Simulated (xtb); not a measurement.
xtb was given this input:
```
$ xtb mol.xyz --gfn 2 --chrg -1 --opt vtight --json

# file mol.xyz
5

C     -0.04893496     0.15234376    -0.65406149
C     -0.05366893     0.19252614     0.76063619
N      0.02622922     0.19883747     1.98630122
H      0.91323338    -0.29416559    -1.05405680
H     -0.87502584    -0.28762567    -1.04700082
```

**Question.** What does this run give for the HOMO-LUMO gap, total energy at the end of the optimisation?

**Answer.** 
```
Quantity                                         Result
-------------------------------------------  ----------
HOMO-LUMO gap                                   3.71 eV
total energy at the end of the optimisation  -8.3221 Eh
```
